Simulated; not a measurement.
Cartesian coordinates in Å:
```
C -0.687 -1.193 0.191
C -0.309 0.158 -0.362
O 0.112 0.104 -1.673
F -1.461 0.971 -0.288
Si 1.005 1.117 0.634
F 2.314 0.204 0.761
H -1.477 -1.634 -0.428
H -1.065 -1.106 1.210
H 0.180 -1.855 0.187
H -0.455 -0.501 -2.167
H 0.486 1.362 2.000
H 1.356 2.372 -0.065
```

The species carries charge 0 and has multiplicity 1.

**Question.** List the PBE/def2-TZVPP orbital energies in eV (the Gaussian-basis code of the program). (An estimate is asked.)

**Answer.** Computed: Occupied: -1780.52, -659.89, -659.76, -511.08, -272.23, -269.27, -138.19, -94.99, -94.89, -94.88, -29.96, -29.59, -26.45, -18.97, -16.19, -13.75, -13.51, -12.01, -11.96, -10.80, -10.69, -10.62, -10.10, -9.83, -9.34, -8.61, -8.23, -7.62, -7.05. Lowest empty: -0.79, -0.09, 0.47, 0.84, 1.29, 1.69, 2.02, 2.52.
